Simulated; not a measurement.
Initial-state core-level shifts of the rutherfordium ion Rf+ when its valence configuration changes from [Rn] 5f14 6d1 7s2. All-electron calculation, Dirac Kohn-Sham, PBE, spin-unpolarised, spherical densities, finite nucleus; open shells are shared between the two j in proportion to 2j + 1; Fermi nuclear charge, rms radius 5.95 fm (estimated from 0.836 A^(1/3) + 0.57 fm). Program: a radial shooting solver on a logarithmic mesh with Libxc functionals. Shifts are changes of the shell-averaged eigenvalues in eV (positive: less bound); the change of the density at the nucleus, which sets a Mossbauer isomer shift, is in e/bohr^3, on a base of 1.719e+07.

valence,2s,4d,6s,6p,density at nucleus
5f14 6d2 7s1,+1.329,+1.313,+1.385,+1.254,-630
5f12 6d1 7s2 7p2,-21.095,-21.742,-15.658,-12.905,+1302
5f13 6d1 7s2 7p1,-10.295,-10.619,-7.811,-6.467,+622
5f13 6d2 7s2,-6.832,-7.188,-4.363,-3.241,+447
5f14 7s2 7p1,-3.345,-3.314,-3.381,-3.167,+161
5f13 7s2 7p2,-13.870,-14.147,-11.326,-9.714,+815
5f14 6d1 7s1 7p1,-1.792,-1.786,-1.791,-1.741,-537
5f13 6d3 7s1,-5.318,-5.695,-2.827,-1.854,-244
5f12 6d1 7p4,-24.337,-24.974,-18.828,-15.936,-228

Run times: 10 timed runs behind this needed 0.28 to 0.32 s of wall time each (median 0.29 s), on one thread (processor not recorded).
